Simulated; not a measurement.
Starting geometry of a relaxation: [GeH2(NH2)]+, start shape: trigonal planar.

```xyz
6

Ge     0.4635     0.8028     0.0000
H      2.0601     0.8028     0.0000
H     -0.3348     2.1855     0.0000
N     -0.5462    -0.9461     0.0000
H     -0.8213    -1.4225    -0.8471
H     -0.8213    -1.4225     0.8471
```
Charge +1, spin multiplicity 1.

### Question
What does the optimisation end at, by PBE/def2-TZVP, restricted?

### Answer
After 11 energy evaluations the energy has fallen by 17.0 kcal/mol and the intended bonds are there, in a shape that is trigonal planar. The end point (Cs): first-order saddle, 830i cm⁻¹. The lowest imaginary mode moves mainly H6, H5, H3, H2.
Displaced along the imaginary mode, the structure relaxes by a further 25.5 kcal/mol and now the bonds are those of the previous point, in a shape that is trigonal planar (now against before: Ge–N 1.75 against 1.80 Å; sorted bond angles differing by up to 10°; H–Ge–N–H torsions 0/180° against 60/120°). The end point (C2v): minimum.

Final distances Ge1–H2 1.526 Å, Ge1–H3 1.526 Å, Ge1–N4 1.751 Å; angles at Ge1 116, 116, 128°.

Bonds are judged by distance (1.2 times the sum of covalent radii, 1.32 for bridging hydrogen, 1.5 where pieces are held stiffly; atoms across a flat four-ring of two O, N, S or halogen bridges, and doubly bridged s-block atoms, are not joined).
